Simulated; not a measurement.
Species: Th76+. Configuration: [Ne] 3s2 3p2. All-electron calculation, non-relativistic Kohn-Sham, TPSS, spin-polarised, spherical densities, point nucleus; open shells are filled with parallel spins first (spin-orbit coupling, left out, can overturn this in heavy ions); meta-GGA in the generalised Kohn-Sham scheme; relativity is left out, which matters for an element this heavy. Program: a radial shooting solver on a logarithmic mesh with Libxc functionals.

Unscreened Slater integrals over Kohn-Sham orbitals (hartree). They are taken over the spin-up orbitals.

integral     value
F0(3p,3p)   5.9071
F2(3p,3p)   2.9708
F0(3p,3s)   5.7042
G1(3p,3s)   3.5901
F0(3p,2p)   7.7573
F2(3p,2p)   2.0652
G0(3p,2p)  0.80211
G2(3p,2p)  0.90253
F0(3p,2s)   7.4641
G1(3p,2s)  0.66498
F0(3s,3s)   5.5427
F0(3s,2p)   7.2509
G1(3s,2p)  0.77167
F0(3s,2s)   7.0507
G0(3s,2s)  0.61082
F0(2p,2p)   15.523
F2(2p,2p)   7.4678
F0(2p,2s)   13.954
G1(2p,2s)   7.7078
F0(2s,2s)   12.994

Derived for the open shells (J is the average intra-shell exchange parameter used in DFT+U). 3p: J = F2/5 = 0.5942 hartree.

Run time: the run behind this took 0.08 s of wall time on one thread (processor not recorded).
